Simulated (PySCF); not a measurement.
# Structure elucidation problem

The spectra below were simulated for a compound C6H7N.

$^{1}$H NMR (600 MHz, computed): δ 8.86 (s, 1H), 8.80 (d, 1H), 7.72 (d, 1H), 7.34 (m, 1H), 2.47 (s, 3H).

$^{13}$C{$^{1}$H} NMR (computed): δ 156.0, 153.0, 141.7, 137.8, 128.1, 21.1.

All values are calculated (PySCF 2.14): GIAO PBE0/pcSseg-1 shieldings, GFN2-xTB structure. Non-relativistic Hamiltonian, single conformer, no solvent, equivalent nuclei averaged.

Chemical shifts δ = σref − σ; TMS for $^{1}$H (σ = 31.72 ppm), $^{13}$C (σ = 186.93 ppm), all at this level.

Q: Which of these isomers gave the spectra?
A. C#CC1CC(=N)C1
B. Cc1cccnc1
C. C#C/C(C=C)=N\C
D. C=C1CC[C@H]1C#N

A: B. 

Rings plus π bonds: 4 (1 ring in the answer). 6 carbon signals for 6 carbons: no two carbons are equivalent. Carbon types of the structure: 1 × C, 4 × CH, 1 × CH3, which accounts for all hydrogens. δC 156.0, 153.0: aromatic CH next to a ring nitrogen; the adjacent pyridine-type nitrogen withdraws density from it. δC 141.7, 128.1: aromatic CH. δC 137.8: substituted aromatic carbon. δH 8.86, 8.80: hydrogen on an aromatic CH next to a ring nitrogen; ring current plus the neighbouring ring nitrogen. δH 2.47: hydrogen on a methyl carbon on an aromatic ring; benzylic-type position, deshielded by the ring.

The others: C=C1CC[C@H]1C#N would give 7 signals for carbon-bound and other non-exchanging H, not 5; C#CC1CC(=N)C1 would give 6 signals for carbon-bound and other non-exchanging H, not 5; C#C/C(C=C)=N\C has carbons computed at 159.6, 149.4, 131.8, 98.3, 77.3, 43.8, with a different DEPT pattern.

Shifts are as computed. Against solution values, carbons near 30 ppm lie about +3 ppm off and those near 130 ppm about +5 ppm. Of 1211 compounds with measured shifts, 218 miss one by over three times the rms of a fit or turn the order of signals round; such compounds aren't used in these exercises. Multiplicities follow the n + 1 count of equivalent neighbours, as no J values were calculated; m marks all less simple cases, F and P coupling included.

Time and hardware: 4 timed runs behind this (PBE0/pcSseg-1 NMR shielding; inputs of 14 atoms) needed 13 to 20 s of wall time each, on one thread of Arm Neoverse V1 or Arm Neoverse V2 (where recorded). Some hosts were shared, so the times are rough.
